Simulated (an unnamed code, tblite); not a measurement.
Removing an electron: In(OEt2)F3 (C₄H₁₀F₃InO). Total charge 0; singlet. Geometry: PBE-D4/def2-SVP. The unnamed code, gas phase; energy differences of separate SCF runs; the oxidised species was run as a doublet alone.

```xyz
19

In   -0.248   -0.514   -2.364
O     0.145   -0.116   -0.163
C    -0.831    0.810    0.401
C    -0.552    2.196   -0.144
C     0.359   -1.349    0.587
C     1.320   -1.135    1.742
H    -0.729    0.779    1.506
H    -1.843    0.444    0.122
H     0.424    2.576    0.217
H    -0.527    2.199   -1.254
H    -1.347    2.894    0.186
H    -0.628   -1.737    0.922
H     0.775   -2.054   -0.161
H     0.923   -0.428    2.498
H     1.501   -2.101    2.254
H     2.292   -0.751    1.376
F    -2.181   -0.825   -2.053
F     0.944   -2.094   -2.440
F     0.205    1.206   -3.230
```

In the def2 sets In takes a core potential; there is no spin–orbit coupling. The xTB rows come from tblite.

```json
{"level": "GFN2-xTB", "−HOMO (eV)": "12.35", "vertical IE (eV)": "14.87", "−LUMO (eV)": "9.62", "HOMO–LUMO gap (eV)": "2.73"}
{"level": "PBE0-D4/def2-TZVP", "−HOMO (eV)": "9.20", "vertical IE (eV)": "11.08", "−LUMO (eV)": "2.22", "HOMO–LUMO gap (eV)": "6.98"}
{"level": "r2SCAN0-D4/def2-TZVP", "−HOMO (eV)": "9.44", "vertical IE (eV)": "11.18", "−LUMO (eV)": "2.08", "HOMO–LUMO gap (eV)": "7.36"}
```

(1) Estimate the rows for GFN1-xTB, PBE-D4/def2-TZVP.

## Answers

(1) 
```csv
level,−HOMO (eV),vertical IE (eV),−LUMO (eV),HOMO–LUMO gap (eV)
GFN1-xTB,12.71,15.20,8.99,3.72
PBE-D4/def2-TZVP,7.59,10.36,3.19,4.40
```

Relaxing the oxidised species (PBE-D4/def2-SVP) changes its energy by -0.80 eV at PBE-D4/def2-TZVP, so the adiabatic ionisation energy to this nearest minimum is 9.56 eV. On the way the bond C3–H8 breaks and H8–F17 forms. At PBE0-D4/def2-TZVP it is 9.75 eV.   Raw xTB energy differences between charge states are shifted by several eV; the methods need an empirical correction for them.

Wall-clock times with 19 atoms in the input: PBE-D4/def2-TZVP single point in the unnamed code (3 runs), 2.4 to 3.6 s each on one NVIDIA H100 GPU, with 2 threads; PBE0-D4/def2-TZVP single point in the unnamed code (2 runs), 1.9 to 4.3 s each on one NVIDIA H100 GPU, with 2 threads; r2SCAN0-D4/def2-TZVP single point in the unnamed code (2 runs), 2.6 to 4.1 s each on one NVIDIA H100 GPU, with 2 threads. They ran on 2 threads of AMD EPYC 7R13, plus one NVIDIA H100 GPU. The hosts and some GPUs were shared with other jobs. The unnamed code was a development build.
